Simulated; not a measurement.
Cost and result up the ladder for Pd(C2H4)2(CO)2 (C₆H₈O₂Pd) (17 atoms). Charge 0, multiplicity 1. Geometry: PBE-D4/def2-SVP.

Cartesian coordinates in Å:
```
C 0.106 -1.735 0.888
C -0.534 -1.940 -0.330
C -1.494 1.329 0.168
C -0.525 1.781 1.011
C 0.558 0.377 -2.377
C 2.407 0.453 0.263
O 0.586 0.558 -3.520
O 3.491 0.664 0.607
Pd 0.670 0.006 -0.478
H 1.045 -2.257 1.127
H -0.433 -1.300 1.745
H -1.594 -1.678 -0.469
H -0.102 -2.613 -1.087
H -1.715 1.840 -0.781
H -2.168 0.508 0.457
H -0.376 1.338 2.008
H 0.079 2.669 0.769
```

The program on 4 threads of Intel Xeon on a shared host. Times are rough, and most runs start from the orbitals of an earlier one. PBE0-D4/def2-TZVP serves as the yardstick here, not as an exact answer. Differences are given only for rows in sets of like size (and for xTB, whose basis is part of the method), since another set adds its own error. Binding counts from free atoms at the same level (C triplet, O triplet, Pd singlet, H doublet; other spins of the atoms weren't run), without zero-point energy or a counterpoise term.

In the def2 sets Pd takes a core potential, while STO-3G treats all electrons; there is no spin–orbit coupling. Correlated methods freeze 8 core orbitals; core or outer-core shells of Pd are correlated, in sets that lack core-valence functions. No other spin state of charge 0 was run. Another isomer (singlet) lies 0.42 eV lower at PBE0-D4/def2-TZVP; other spin states weren't run for this one.

Correlated methods converge slowly with the basis.

| level | functions | wall time | binding energy per atom (eV) | difference from PBE0-D4/def2-TZVP (eV) | remarks |
| --- | --- | --- | --- | --- | --- |
| HF/STO-3G | 75 | 0.8 s | 3.60 | – | – |
| PBE-D4/def2-SVP | 183 | 2.1 s | 4.66 | – | – |
| LDA (SPW92)/def2-TZVP | 336 | 2.7 s | 5.18 | 0.73 | – |
| PBE0-D4/def2-SVP | 183 | 2.9 s | 4.49 | – | – |
| BLYP-D4/def2-TZVP | 336 | 4.3 s | 4.49 | 0.04 | – |
| PBE-D4/def2-TZVP (with forces) | 336 | 4.7 s | 4.62 | 0.17 | – |
| PBE0-D4/def2-TZVP | 336 | 6.5 s | 4.45 | 0.00 | – |
| r2SCAN-D4/def2-TZVP | 336 | 6.5 s | 4.50 | 0.05 | – |
| MP2/def2-TZVP | 336 | 9.5 s | 4.50 | 0.05 | test for broken spin undecided |
